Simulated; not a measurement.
Valence configurations of Md+ (all share [Rn]). All-electron calculation, scalar-relativistic Kohn-Sham, BLYP, spin-polarised, spherical densities, finite nucleus; open shells are filled with parallel spins first (spin-orbit coupling, left out, can overturn this in heavy ions); Fermi nuclear charge, rms radius 5.89 fm (estimated from 0.836 A^(1/3) + 0.57 fm). Program: a radial shooting solver on a logarithmic mesh with Libxc functionals. Energies are relative to 5f13 7s1; eigenvalues in eV for spin up.

| valence | E (eV) | moment (Bohr magnetons) | e(5f) | e(6d) | e(7p) | e(7s) |
|---|---|---|---|---|---|---|
| 5f13 7s1 | 0.000 | 2 | -12.406 | - | - | -9.993 |
| 5f13 6d0.5 7s0.5 | 1.828 | 2 | -11.992 | -6.118 | - | -9.794 |
| 5f12.5 6d0.5 7s1 | 3.097 | 3 | -14.940 | -7.139 | - | -10.559 |
| 5f13 6d1 | 3.671 | 2 | -11.621 | -5.915 | - | - |
| 5f13 6d0.5 7p0.5 | 4.126 | 2 | -12.892 | -6.744 | -5.703 | - |
| 5f13 7p1 | 4.721 | 2 | -14.220 | - | -6.244 | - |
| 5f12 6d1 7s1 | 6.896 | 4 | -17.457 | -7.879 | - | -11.042 |
| 5f12 7s1 7p1 | 9.333 | 4 | -20.476 | - | -6.993 | -12.601 |
| 5f11.5 6d0.5 7s1 7p1 | 14.400 | 5 | -23.067 | -10.618 | -7.178 | -13.051 |
| 5f11.5 7s1 7p1.5 | 16.237 | 5 | -24.645 | - | -7.719 | -13.812 |

NIST lists [Rn] 5f13 7s1 as the ground configuration; this level of theory agrees among the configurations tried. The energies are those of spherical high-spin densities, not of single terms.

Run times: 10 timed runs behind this took 0.37 to 0.47 s of wall time each (median 0.42 s), on one thread (processor not recorded).
